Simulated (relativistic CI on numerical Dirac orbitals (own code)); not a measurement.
## Electric-dipole lines of O⁶⁺

Calculated at this level of theory: Dirac-Coulomb-Breit CI, KLI orbitals optimised for each configuration, model QED (radiative potential, 1s self-energy scaled to tabulated hydrogen-like ionisation energies), unscaled Slater integrals (own radial code, finite nucleus).

Configuration list: 1s2, 1s 2s, 1s 2p, 1s 3s, 1s 3p, 1s 3d, 1s 4s, 1s 4p, 1s 4d, 1s 4f, 1s 5s, 1s 5p, 1s 5d, 1s 5f, 1s 5g, 1s 6s, 1s 6p, 1s 6d. Levels of other configurations are missing.

```csv
λ computed (Å),λ measured (Å),Miss (%),Lower,Upper,A (s⁻¹),log gf,S velocity/length
21.629,21.602,-0.1,1s2 1S_0 [1],1s 2p 1P°_1 [7],3.44e+12,-0.14,1.01
96.268,,,1s 2p 3P°_2 [5],1s 4d 3D_3 [25],5.31e+10,-0.29,1.00
100.65,100.25,-0.4 †,1s 2p 1P°_1 [7],1s 4d 1D_2 [30],4.87e+10,-0.43,0.98
120.39,,,1s 2s 3S_1 [2],1s 3p 3P°_2 [11],5.13e+10,-0.25,1.04
120.41,,,1s 2s 3S_1 [2],1s 3p 3P°_1 [10],5.14e+10,-0.47,1.04
128.12,,,1s 2s 1S_0 [6],1s 3p 1P°_1 [17],5.03e+10,-0.43,0.95
128.57,128.41,-0.1,1s 2p 3P°_0 [3],1s 3d 3D_1 [13],8.96e+10,-0.18,1.00
128.58,128.41,-0.1,1s 2p 3P°_1 [4],1s 3d 3D_2 [14],1.20e+11,0.17,1.00
128.58,128.42,-0.1,1s 2p 3P°_1 [4],1s 3d 3D_1 [13],6.72e+10,-0.30,1.00
128.66,128.50,-0.1,1s 2p 3P°_2 [5],1s 3d 3D_3 [15],1.61e+11,0.45,1.00
128.67,128.50,-0.1,1s 2p 3P°_2 [5],1s 3d 3D_2 [14],3.98e+10,-0.31,1.00
136.57,135.82,-0.6,1s 2p 1P°_1 [7],1s 3d 1D_2 [16],1.51e+11,0.32,1.00
255.69,,,1s 3p 3P°_2 [11],1s 5d 3D_3 [39],8.25e+09,-0.25,1.02
261.31,,,1s 3d 3D_3 [15],1s 5f 3F°_4 [42],1.09e+10,0.00,1.00
261.62,,,1s 3d 1D_2 [16],1s 5f 1F°_3 [45],8.11e+09,-0.23,1.00
352.85,,,1s 3s 3S_1 [8],1s 4p 3P°_2 [21],6.55e+09,-0.21,1.02
370.12,,,1s 3p 3P°_0 [9],1s 4d 3D_1 [23],9.26e+09,-0.24,1.01
370.13,,,1s 3p 3P°_1 [10],1s 4d 3D_2 [24],1.24e+10,0.11,1.01
370.14,,,1s 3p 3P°_1 [10],1s 4d 3D_1 [23],6.94e+09,-0.37,1.01
370.32,,,1s 3p 3P°_2 [11],1s 4d 3D_3 [25],1.67e+10,0.38,1.01
382.04,,,1s 3d 3D_2 [14],1s 4f 1F°_3 [29],8.12e+09,0.09,1.00
382.05,,,1s 3d 3D_1 [13],1s 4f 3F°_2 [27],2.79e+10,0.48,1.00
382.07,,,1s 3d 3D_2 [14],1s 4f 3F°_2 [27],5.10e+09,-0.25,1.00
382.07,,,1s 3d 3D_2 [14],1s 4f 3F°_3 [26],2.14e+10,0.52,1.00
382.12,,,1s 3d 3D_3 [15],1s 4f 3F°_4 [28],3.31e+10,0.81,1.00
382.78,,,1s 3d 1D_2 [16],1s 4f 1F°_3 [29],2.36e+10,0.56,1.00
382.81,,,1s 3d 1D_2 [16],1s 4f 3F°_3 [26],9.47e+09,0.16,1.00
389.24,387.42,-0.5 †,1s 3p 1P°_1 [17],1s 4d 1D_2 [30],1.70e+10,0.29,1.00
770.89,,,1s 4s 3S_1 [18],1s 5p 3P°_2 [35],1.52e+09,-0.17,1.02
802.43,,,1s 4p 3P°_1 [20],1s 5d 3D_2 [38],2.56e+09,0.09,1.02
802.78,,,1s 4p 3P°_2 [21],1s 5d 3D_3 [39],3.42e+09,0.36,1.02
825.22,,,1s 4d 3D_2 [24],1s 5f 1F°_3 [45],1.47e+09,0.02,1.00
825.26,,,1s 4d 3D_1 [23],1s 5f 3F°_2 [41],5.21e+09,0.43,1.00
825.31,,,1s 4d 3D_2 [24],1s 5f 3F°_3 [40],4.05e+09,0.46,1.00
825.38,,,1s 4d 3D_3 [25],1s 5f 3F°_4 [42],6.21e+09,0.76,1.00
826.42,,,1s 4f 3F°_3 [26],1s 5g 3G_4 [43],9.79e+09,0.96,1.00
826.44,,,1s 4f 3F°_2 [27],1s 5g 3G_3 [44],9.39e+09,0.83,1.00
826.50,,,1s 4f 3F°_4 [28],1s 5g 3G_5 [46],1.02e+10,1.06,1.00
826.54,,,1s 4f 1F°_3 [29],1s 5g 1G_4 [47],9.89e+09,0.96,1.00
827.08,,,1s 4d 1D_2 [30],1s 5f 1F°_3 [45],4.49e+09,0.51,1.00
827.17,,,1s 4d 1D_2 [30],1s 5f 3F°_3 [40],1.71e+09,0.09,1.00
840.52,832.43,-1.0 †,1s 4p 1P°_1 [31],1s 5d 1D_2 [48],3.66e+09,0.29,0.99
1480.2,,,1s 5p 3P°_1 [34],1s 6d 3D_2 [56],7.58e+08,0.10,1.02
1480.8,,,1s 5p 3P°_2 [35],1s 6d 3D_3 [57],1.01e+09,0.37,1.02
1547.0,1533.0,-0.9 †,1s 5p 1P°_1 [49],1s 6d 1D_2 [58],1.14e+09,0.31,0.96
```

Wavelengths are those in vacuum, and terms are leading LS components. Brackets give the number of a level in order of energy, since labels repeat. Lines are ranked by strength, with weight on those to low levels. Left out are lines whose two gauges differ by over a factor of 5. The table gives the 45 that rank highest among the others. Strong lines can therefore be missing, and weak ones appear. Levels whose partners in the same complex of configurations lie outside the list can be far off, and so can their lines. Rates are taken at the computed energies, electric ones in the length gauge. Rates of lines that change the spin multiplicity live on the mixing of terms, and can be off by orders of magnitude. A velocity-to-length ratio far from 1 marks an uncertain rate.

Some lines that rank lower, and whose computed interval differs from the measured one by 7 % or more:

| λ computed (Å) | λ measured (Å) | Miss (%) | Lower | Upper | A (s⁻¹) |
| --- | --- | --- | --- | --- | --- |
| 22655.0 | 32467.5 | +43.3 † | 1s 3d 1D_2 [16] | 1s 3p 1P°_1 [17] | 2.35e+05 |
| 50509.4 | 69930.1 | +38.4 † | 1s 4d 1D_2 [30] | 1s 4p 1P°_1 [31] | 9.10e+04 |
| 94214.0 | 454545 | +382.5 † | 1s 5d 1D_2 [48] | 1s 5p 1P°_1 [49] | 3.84e+04 |
| 152567 | 370370 | +142.8 † | 1s 6d 1D_2 [58] | 1s 6p 1P°_1 [59] | 1.97e+04 |

The measured wavelength is the one that follows from the two measured levels. The miss is the computed interval less the measured one, in per cent of the measured one, so a positive miss means too short a wavelength. Of the 49 lines shown, 15 have both levels paired with measured ones; the size of their miss is 0.5 % in the median and 382.5 % at most. For the 7 without † the median is 0.1 % and the largest 0.6 %. The computed wavelengths are no substitute for measured ones, and since a rate goes as the third or a higher power of the interval, an error in the interval enters the rate several times over. A blank means that a level of the line was not paired with a measured one, not that no measurement exists; such lines were not tested and can miss by more.

† marks a line with a level whose pairing or tabulated value may be wrong. The reasons (energies in cm⁻¹) are:
- 1s 3p 1P°_1 [17]; 1s 4d 1D_2 [30]; 1s 4p 1P°_1 [31]; 1s 5d 1D_2 [48]; 1s 5p 1P°_1 [49]; 1s 6d 1D_2 [58]; 1s 6p 1P°_1 [59]: in each case the tabulated value was read from a scan.

Over the whole run, shown here or not, 19 excited levels up to 5813950 cm⁻¹ could be paired with measured ones. Computed and measured energies differ by 9100 cm⁻¹ on average and 10368 at most. Of these pairs 9 are doubtful; for the other 10 the mean difference is 8709 cm⁻¹ and the largest 9887. A pair is called doubtful where the pairing or the tabulated value may be wrong. Even a pair in which no doubt was found can be wrongly paired or wrongly tabulated, most likely where its miss stands apart from the others of its configuration. Levels without a partner can miss by more.

Measured levels: Moore, Selected Tables of Atomic Spectra, NSRDS-NBS 3, section 8. The table was read from a scan.

Cost: a run of the calculation behind this took 0.61 s of wall time on one thread (processor not recorded).
